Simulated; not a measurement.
C₃H₉In⁺, that is InH2(iPr) with one electron fewer, relaxed as a doublet with UKS PBE0-D4/def2-SVP, starting from the PBE0-D4/def2-SVP geometry of the neutral singlet. Force threshold 0.02 eV/Å.

In the def2 sets In takes a core potential; there is no spin–orbit coupling.

Start:

Cartesian coordinates in Å:
```
In -0.572 1.804 -0.709
H -1.144 2.401 -2.241
H -0.328 2.931 0.601
C -0.118 -0.313 -0.339
C -0.886 -0.827 0.872
C 1.386 -0.505 -0.176
H -0.451 -0.863 -1.235
H -1.979 -0.763 0.743
H -0.631 -0.270 1.790
H -0.650 -1.890 1.071
H 1.632 -1.567 0.018
H 1.955 -0.206 -1.072
H 1.787 0.069 0.677
```

```csv
step,energy (eV),largest force component (eV/Å),SCF passes
1,-8415.7563,3.797,21
2,-8416.5006,1.031,21
3,-8416.6825,0.455,20
4,-8416.7097,0.160,19
5,-8416.7113,0.089,20
6,-8416.7143,0.032,20
7,-8416.7147,0.035,16
8,-8416.7149,0.006,15
9,-8416.7150,0.026,15
10 (rejected),-8416.7147,0.079,18
11,-8416.7152,0.030,14
12 (rejected),-8416.7152,0.070,19
13,-8416.7155,0.024,15
14,-8416.7157,0.032,15
15,-8416.7158,0.049,18
16 (rejected),-8416.7156,0.058,14
17,-8416.7160,0.031,14
18,-8416.7161,0.021,15
19,-8416.7162,0.010,15
20,-8416.7162,0.006,14
```

Force components are those of the run's own axes.

End:

```xyz
13

In   -0.534    2.008   -0.734
H    -0.659    1.990   -2.416
H    -0.464    2.592    0.847
C    -0.142   -0.465   -0.277
C    -0.908   -0.802    0.950
C     1.346   -0.406   -0.250
H    -0.596   -0.768   -1.234
H    -1.991   -0.638    0.848
H    -0.532   -0.289    1.848
H    -0.788   -1.890    1.140
H     1.730   -1.448   -0.196
H     1.793    0.012   -1.167
H     1.746    0.104    0.641
```

By distances, no bond broke or formed. The bond that changes most is In1–C4, from 2.20 to 2.55 Å (atoms count from 1).

The force fell under the threshold at step 8, but the optimiser went on. No frequencies were taken in this run, so the end may be a saddle point.

Run time 38 s (4 threads of Arm Neoverse V2 on a shared host).
